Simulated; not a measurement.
Species: Cs. Configuration: [Xe] 5d1 (not the ground configuration).

Method: scalar-relativistic Kohn-Sham, XLYP, spin-polarised, spherical densities, point nucleus; open shells are filled with parallel spins first (spin-orbit coupling, left out, can overturn this in heavy ions); computed with a radial shooting solver on a logarithmic mesh with Libxc functionals.

Energy parts (eV):
part                      energy
total                 -211927.44
kinetic                223307.16
electron-nucleus      -512815.63
Hartree                 82841.46
exchange-correlation    -5260.44

Orbitals (lengths in bohr, moments of r in powers of bohr; <r^-3> diverges for s and p1/2; r(90%) holds 90 % of the orbital's charge):
[
 {"orbital": "1s down", "occ.": "1", "eigenvalue (eV)": "-35808.22", "<r^2>": "0.0009248", "<r^-3>": "-", "<1/r>": "59.41", "r(90%)": "0.0470"},
 {"orbital": "1s up", "occ.": "1", "eigenvalue (eV)": "-35808.21", "<r^2>": "0.0009248", "<r^-3>": "-", "<1/r>": "59.41", "r(90%)": "0.0470"},
 {"orbital": "2s up", "occ.": "1", "eigenvalue (eV)": "-5616.796", "<r^2>": "0.01483", "<r^-3>": "-", "<1/r>": "13.65", "r(90%)": "0.173"},
 {"orbital": "2s down", "occ.": "1", "eigenvalue (eV)": "-5616.791", "<r^2>": "0.01483", "<r^-3>": "-", "<1/r>": "13.65", "r(90%)": "0.173"},
 {"orbital": "2p up", "occ.": "3", "eigenvalue (eV)": "-5038.641", "<r^2>": "0.01177", "<r^-3>": "6590", "<1/r>": "13.00", "r(90%)": "0.160"},
 {"orbital": "2p down", "occ.": "3", "eigenvalue (eV)": "-5038.637", "<r^2>": "0.01177", "<r^-3>": "6590", "<1/r>": "13.00", "r(90%)": "0.160"},
 {"orbital": "3s up", "occ.": "1", "eigenvalue (eV)": "-1167.391", "<r^2>": "0.1022", "<r^-3>": "-", "<1/r>": "4.917", "r(90%)": "0.439"},
 {"orbital": "3s down", "occ.": "1", "eigenvalue (eV)": "-1167.390", "<r^2>": "0.1022", "<r^-3>": "-", "<1/r>": "4.917", "r(90%)": "0.439"},
 {"orbital": "3p up", "occ.": "3", "eigenvalue (eV)": "-981.3866", "<r^2>": "0.1023", "<r^-3>": "1284", "<1/r>": "4.668", "r(90%)": "0.445"},
 {"orbital": "3p down", "occ.": "3", "eigenvalue (eV)": "-981.3846", "<r^2>": "0.1023", "<r^-3>": "1284", "<1/r>": "4.668", "r(90%)": "0.445"},
 {"orbital": "3d up", "occ.": "5", "eigenvalue (eV)": "-708.3410", "<r^2>": "0.08840", "<r^-3>": "176.7", "<1/r>": "4.423", "r(90%)": "0.429"},
 {"orbital": "3d down", "occ.": "5", "eigenvalue (eV)": "-708.3373", "<r^2>": "0.08840", "<r^-3>": "176.7", "<1/r>": "4.423", "r(90%)": "0.429"},
 {"orbital": "4s up", "occ.": "1", "eigenvalue (eV)": "-220.0772", "<r^2>": "0.5447", "<r^-3>": "-", "<1/r>": "2.018", "r(90%)": "1.000"},
 {"orbital": "4s down", "occ.": "1", "eigenvalue (eV)": "-220.0691", "<r^2>": "0.5447", "<r^-3>": "-", "<1/r>": "2.018", "r(90%)": "1.000"},
 {"orbital": "4p up", "occ.": "3", "eigenvalue (eV)": "-160.6108", "<r^2>": "0.6223", "<r^-3>": "262.9", "<1/r>": "1.855", "r(90%)": "1.08"},
 {"orbital": "4p down", "occ.": "3", "eigenvalue (eV)": "-160.6038", "<r^2>": "0.6223", "<r^-3>": "262.9", "<1/r>": "1.855", "r(90%)": "1.08"},
 {"orbital": "4d up", "occ.": "5", "eigenvalue (eV)": "-74.0977", "<r^2>": "0.8157", "<r^-3>": "28.50", "<1/r>": "1.584", "r(90%)": "1.27"},
 {"orbital": "4d down", "occ.": "5", "eigenvalue (eV)": "-74.0916", "<r^2>": "0.8156", "<r^-3>": "28.50", "<1/r>": "1.584", "r(90%)": "1.27"},
 {"orbital": "5s up", "occ.": "1", "eigenvalue (eV)": "-26.6392", "<r^2>": "3.423", "<r^-3>": "-", "<1/r>": "0.7548", "r(90%)": "2.53"},
 {"orbital": "5s down", "occ.": "1", "eigenvalue (eV)": "-26.5676", "<r^2>": "3.412", "<r^-3>": "-", "<1/r>": "0.7561", "r(90%)": "2.52"},
 {"orbital": "5p up", "occ.": "3", "eigenvalue (eV)": "-13.4322", "<r^2>": "5.046", "<r^-3>": "30.86", "<1/r>": "0.6199", "r(90%)": "3.12"},
 {"orbital": "5p down", "occ.": "3", "eigenvalue (eV)": "-13.3155", "<r^2>": "5.029", "<r^-3>": "31.08", "<1/r>": "0.6215", "r(90%)": "3.11"},
 {"orbital": "6s up", "occ.": "0", "eigenvalue (eV)": "-2.2805", "<r^2>": "36.07", "<r^-3>": "-", "<1/r>": "0.2240", "r(90%)": "8.42"},
 {"orbital": "6p up", "occ.": "0", "eigenvalue (eV)": "-0.8951", "<r^2>": "82.24", "<r^-3>": "1.306", "<1/r>": "0.1479", "r(90%)": "12.8"},
 {"orbital": "5d up", "occ.": "1", "eigenvalue (eV)": "-0.5508", "<r^2>": "56.91", "<r^-3>": "0.4282", "<1/r>": "0.2208", "r(90%)": "11.6"}
]

The highest occupied level is 5d up at -0.551 eV. The configuration is held as typed, so some empty levels lie below it. Summed over all electrons, <r^2> = 108.8 bohr^2, which gives a Langevin (diamagnetic) susceptibility term of -86.1 x 10^-6 cm^3/mol.

Time and hardware: the calculation behind this took 0.32 s of wall time on one thread (processor not recorded).
